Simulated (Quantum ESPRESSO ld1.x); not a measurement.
Task: The mean radii <r> (bohr) of the occupied orbitals of an atom or ion are listed with their occupations. Calculated with ld1.x of Quantum ESPRESSO 7.5: Dirac Kohn-Sham, relativistic LDA (MacDonald-Vosko exchange, VWN5 correlation), spin-unpolarised, spherical densities, point nucleus.

orbital  occ.      <r>
1s1/2       2  0.01184
2s1/2       2  0.04879
2p1/2       2  0.03899
2p3/2       4  0.05046
3s1/2       2   0.1268
3p1/2       2   0.1184
3p3/2       4   0.1381
3d3/2       4   0.1184
3d5/2       6   0.1240
4s1/2       2   0.2589
4p1/2       2   0.2541
4p3/2       4   0.2846
4d3/2       4   0.2718
4d5/2       5   0.2798

Name the element and its charge. Open shells, if any, fill j = l - 1/2 first.

Result: Z = 101, mendelevium, charge +56: Md56+ in [Kr] 4d9. The 1s radius gives Z: for a bare nucleus <r> = (2 gamma + 1)/(2Z) with gamma = sqrt(1 - (Z/c)^2), 0.01164 bohr for Z = 101, and screening makes it slightly larger (0.01184 here). The occupations add up to 45, and the charge is Z minus that.

Run time: the run behind this took 0.76 s of wall time on one thread of Intel Xeon at 2.6 GHz. The host was shared with other jobs.
